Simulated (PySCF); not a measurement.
# Assigning NMR signals

Mapped SMILES: `[CH3:1][Si@@H:2]([O:3][SiH3:4])[O:5][SiH2:6][Cl:7]`. Hydrogens are named by the atom that carries them. Ha(Si6) is pro-R; Hb(Si6) is pro-S.

Theory: geometry from GFN2-xTB, PBE0/pcSseg-1 with gauge-including orbitals, in PySCF 2.14.0 with density-fitted response routines (fast rotation and ring inversion assumed for equivalent nuclei, one computed conformer, no solvent model, non-relativistic Hamiltonian).

Referencing at the same level of theory: TMS for 1H.

Assign these signals to the numbered atoms. 1H NMR (400 MHz, computed): δ 5.61 (d, 1H), 5.43 (d, 1H), 5.24 (s, 3H), 4.96 (q, 1H), 0.28 (d, 3H).

Answers


| δ (ppm) | atoms | environment | reason |
| --- | --- | --- | --- |
| 5.61 | Ha(Si6) | hydrogen on a silicon bonded to Cl, O | – |
| 5.43 | Hb(Si6) | hydrogen on a silicon bonded to Cl, O | – |
| 5.24 | H(Si4) | hydrogen on a silicon bonded to O | – |
| 4.96 | H(Si2) | hydrogen on a silicon bonded to C, 2 O | – |
| 0.28 | H(C1) | hydrogen on a methyl carbon bonded to Si | an electropositive neighbour shields it, as in TMS itself |

No couplings were computed; multiplicities are counted from neighbouring protons, with m where these are inequivalent, close in shift, in a saturated or five-membered ring or joined by F or P, and br s for small geminal =CH2 splittings.

Timing: the PBE0/pcSseg-1 NMR shielding run behind this (16 atoms in its input) took 60 s of wall time on one thread of Arm Neoverse N1, with a peak memory of 0.86 GiB. The host was shared, so the time is rough.
